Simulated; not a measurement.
The mendelevium ion Md+ inside a hard spherical wall (all orbitals vanish at R), configuration held at [Rn] 5f13 7s1 and not refilled when levels cross. Calculated with a radial shooting solver on a logarithmic mesh with Libxc functionals: scalar-relativistic Kohn-Sham, LDA (Slater exchange, VWN5 correlation), spin-unpolarised, spherical densities, finite nucleus; Fermi nuclear charge, rms radius 5.89 fm (estimated from 0.836 A^(1/3) + 0.57 fm). Eigenvalues in eV, with the zero of energy where the potential of the charges vanishes at infinity; a dash marks a level that is unbound or too diffuse for the functional's potential to be trusted. A positive occupied level is held by the wall or, in an anion where self-interaction has pushed it up, behind a barrier. The pressure on the wall is -dE/dV.

R (bohr) = free: E (hartree) -35591.2022; kinetic (hartree) 43712.214; e(6s) -69.051; e(6p) -32.555; e(5f) -12.596; e(7s) -9.972; e(6d, empty) -6.423; e(7p, empty) -5.273; pressure (GPa) 0
R (bohr) = 20: E (hartree) -35591.2022; kinetic (hartree) 43712.214; e(6s) -69.051; e(6p) -32.555; e(5f) -12.596; e(7s) -9.972; e(6d, empty) -6.423; e(7p, empty) -5.273; pressure (GPa) < 0.0001
R (bohr) = 15: E (hartree) -35591.2022; kinetic (hartree) 43712.214; e(6s) -69.051; e(6p) -32.555; e(5f) -12.596; e(7s) -9.972; e(6d, empty) -6.423; e(7p, empty) -5.273; pressure (GPa) < 0.0001
R (bohr) = 12: E (hartree) -35591.2022; kinetic (hartree) 43712.215; e(6s) -69.050; e(6p) -32.555; e(5f) -12.596; e(7s) -9.971; e(6d, empty) -6.422; e(7p, empty) -5.260; pressure (GPa) 0.000150
R (bohr) = 10: E (hartree) -35591.2021; kinetic (hartree) 43712.216; e(6s) -69.042; e(6p) -32.547; e(5f) -12.588; e(7s) -9.963; e(6d, empty) -6.410; e(7p, empty) -5.186; pressure (GPa) 0.00388
R (bohr) = 7: E (hartree) -35591.1954; kinetic (hartree) 43712.278; e(6s) -68.822; e(6p) -32.334; e(5f) -12.370; e(7s) -9.651; e(6d, empty) -6.098; e(7p, empty) -4.046; pressure (GPa) 0.413
R (bohr) = 6: E (hartree) -35591.1783; kinetic (hartree) 43712.397; e(6s) -68.488; e(6p) -32.017; e(5f) -12.037; e(7s) -9.012; e(6d, empty) -5.584; e(7p, empty) -2.397; pressure (GPa) 1.93
R (bohr) = 4: E (hartree) -35590.8697; kinetic (hartree) 43714.057; e(6s) -65.649; e(6p) -29.391; e(5f) -9.060; e(7s) -0.946; e(6d, empty) -0.659; e(7p, empty) 12.708; pressure (GPa) 72.6
R (bohr) = 3.5: E (hartree) -35590.4684; kinetic (hartree) 43716.129; e(6s) -63.162; e(6p) -26.970; e(5f) -6.310; e(7s) 7.028; e(6d, empty) 3.707; e(7p, empty) 25.384; pressure (GPa) 235
R (bohr) = 2: E (hartree) -35574.7334; kinetic (hartree) 43783.588; e(6s) -18.442; e(6p) 28.593; e(5f) 42.002; e(7s) 165.73; e(6d, empty) 86.722; e(7p, empty) 227.16; pressure (GPa) 24600

Timing: 10 timed runs behind this took 0.17 to 0.21 s of wall time each (median 0.2 s), on one thread (processor not recorded).
